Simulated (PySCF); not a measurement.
NICS in one family of compounds.

NICS = −σ at a ghost point: NICS(0) at the centroid of the ring atoms, NICS(1) 1 Å to either side along the normal of their mean plane, zz for the tensor component along that normal. Level: GIAO HF/pcSseg-1 (PySCF, non-relativistic, gas phase) on the PBE0-D3(BJ)/def2-SVP geometries, one conformer each. Atom numbers follow the mapped SMILES.

Question: Order these rings by mean NICS(1)zz, lowest (most negative) first (ppm).
A. ring C4–C5–C6–C7–C8–C9 in `[F:1][B:2]([F:3])[c:4]1[cH:5][cH:6][cH:7][cH:8][c:9]1[Cl:10]`
B. ring C2–C3–C4–C5–C6–C7 in `[OH:1][c:2]1[cH:3][cH:4][cH:5][cH:6][c:7]1[B:8]([F:9])[F:10]`
C. ring C2–C3–C4–C5–C6–C7 in `[NH2:1][c:2]1[cH:3][cH:4][cH:5][cH:6][c:7]1[B:8]([F:9])[F:10]`

Answer: A (-29.1), B (-26.8), C (-23.9).

| SMILES | ring | NICS(0) | NICS(1) | NICS(1)zz | HOMA | rms pucker (Å) | ring atoms with four or more neighbours |
| --- | --- | --- | --- | --- | --- | --- | --- |
| FB(F)c1ccccc1Cl | 6-membered carbocycle; formal bonds all aromatic | -9.7 | -12.0 | -29.1 | 0.96 | 0.00 | 0 |
| Oc1ccccc1B(F)F | 6-membered carbocycle; formal bonds all aromatic | -9.3 | -11.3 | -26.8 | 0.93 | 0.00 | 0 |
| Nc1ccccc1B(F)F | 6-membered carbocycle; formal bonds all aromatic | -8.0 | -10.2 | -23.9 | 0.89 | 0.00 | 0 |

NICS(0) gives the same order. The isotropic NICS(1) gives the same order. HOMA uses Krygowski's 1993 parameters. NICS(1) and NICS(1)zz are means over the two faces.

Timing: 3 timed runs behind this (HF/pcSseg-1 NMR shielding; inputs of 14 to 16 atoms) needed 14 to 15 s of wall time each, on one thread of Arm Neoverse V2. The machines were shared, so the times are rough.
